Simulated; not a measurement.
Coulomb parameter of the 5f shell of the neptunium ion Np2+ in the model configuration [Rn] 5f3 7p2, as a second difference U = [E(n + 0.5) + E(n - 0.5) - 2 E(n)] / (0.5)^2 with all orbitals relaxed. "Bare": the charge of the atom changes with n. "Screened": the 7p shell takes up the change at fixed total charge, which measures U(5f,5f) + U(7p,7p) - 2 U(5f,7p). Calculated with a radial shooting solver on a logarithmic mesh with Libxc functionals: scalar-relativistic Kohn-Sham, r2SCAN, spin-unpolarised, spherical densities, finite nucleus; meta-GGA in the generalised Kohn-Sham scheme; Fermi nuclear charge, rms radius 5.7436 fm.

case              configuration  E - E(n) (eV)
start              [Rn] 5f3 7p2          0.000
bare +0.5        [Rn] 5f3.5 7p2        -11.774
bare -0.5        [Rn] 5f2.5 7p2         15.122
screened +0.5  [Rn] 5f3.5 7p1.5         -6.237
screened -0.5  [Rn] 5f2.5 7p2.5          7.550

U(bare) = 13.390 eV, U(screened by 7p) = 5.252 eV, against the Slater integral F0(5f,5f) = 19.225 eV with frozen orbitals.

Time and hardware: 5 timed runs behind this needed 0.14 to 0.15 s of wall time each (median 0.15 s), on one thread (processor not recorded).
